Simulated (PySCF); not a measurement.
**Computed vibrations of [RaCl3(NH3)]−**

[RaCl3(NH3)]− (singlet). PySCF 2.14.0, RKS PBE0, Ra CRENBL with ECP78, Cl def2-SVP, N def2-SVP, H def2-SVP; non-relativistic Hamiltonian with scalar-relativistic core potentials where named; density fitting; no spin-orbit coupling. Central differences of gradients.

```xyz
8

Ra    0.0751   -0.0751    0.0751
Cl    1.3144    2.3035    1.3144
Cl   -2.3035   -1.3144    1.3144
Cl    1.3144   -1.3144   -2.3035
N    -1.6261    1.6261   -1.6261
H    -2.2316    2.2316   -1.0729
H    -1.0729    2.2316   -2.2316
H    -2.2316    1.0729   -2.2316
```

Run from Python with OMP_NUM_THREADS=2. Where DIIS fails, smearing, a level shift and second-order steps follow.
It took 78 s on 2 threads of Arm Neoverse V1 (shared host).

What are the harmonic wavenumbers and infrared intensities?

Modes are labelled in C3v; negative numbers are unstable modes, those under 60 cm⁻¹ near the noise; a finer grid moves soft modes by up to 10 cm⁻¹.
| cm⁻¹ | km/mol | symmetry |
| --- | --- | --- |
| 39 | 3.4 | e |
| 39 | 3.4 | e |
| 50 | 39.5 | a1 |
| 60 | 9.4 | e |
| 60 | 9.4 | e |
| 118 | 0.0 | a2 |
| 205 | 3.3 | a1 |
| 215 | 0.1 | a1 |
| 217 | 64.3 | e |
| 217 | 64.3 | e |
| 397 | 53.2 | e |
| 397 | 53.2 | e |
| 1094 | 157.7 | a1 |
| 1637 | 19.2 | e |
| 1637 | 19.2 | e |
| 3507 | 6.6 | a1 |
| 3644 | 19.2 | e |
| 3644 | 19.2 | e |

Is this a minimum?

Yes, within the noise of the softest modes. Ideal gas at 298.15 K and 1 bar: S = 460.0 J/(mol K), Cp = 127.1 J/(mol K), H − H(0 K) = 30.1 kJ/mol (rigid rotor, harmonic modes, spin degeneracy alone; the modes under 60 cm⁻¹ make these uncertain).
